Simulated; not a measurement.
Q: Excited configurations of the bohrium ion Bh2+: one electron is placed in a higher orbital outside [Rn] 5f14 6d4. The ground configuration is [Rn] 5f14 6d4 7s1. All-electron calculation, scalar-relativistic Kohn-Sham, PBE, spin-polarised, spherical densities, point nucleus; open shells are filled with parallel spins first (spin-orbit coupling, left out, can overturn this in heavy ions). Program: a radial shooting solver on a logarithmic mesh with Libxc functionals. Excitation = E - E(ground); binding = E(ion) - E, where the ion is the core of charge +3; n* = 3/sqrt(2 binding) in atomic units, and the quantum defect is n - n*.

outer orbital  excitation (eV)  binding (eV)     n*  quantum defect  eigenvalue (eV)  <r> (bohr)
6f                      19.400         8.680  3.756           2.244           -6.649       4.998
7p                       9.880        18.200  2.594           4.406          -15.169       3.370
7f                      22.267         5.812  4.590           2.410           -4.820       8.958

Estimate the row for 7d.

A: excitation (eV) 17.451; binding (eV) 10.628; n* 3.394; quantum defect 3.606; eigenvalue (eV) -8.796; <r> (bohr) 5.118. The Delta-SCF ionisation energy is 28.080 eV (NIST Atomic Spectra Database: 26.7 eV, semi-empirical). Self-interaction in the functional shifts the binding energies and quantum defects, so they are the method's values and not measured ones. Open shells are spherical and high-spin; term and fine-structure splittings are not resolved. Spin-orbit splitting is averaged out at the scalar-relativistic level.

Timing: 6 timed runs behind this took 0.5 to 0.57 s of wall time each (median 0.53 s), on one thread (processor not recorded).
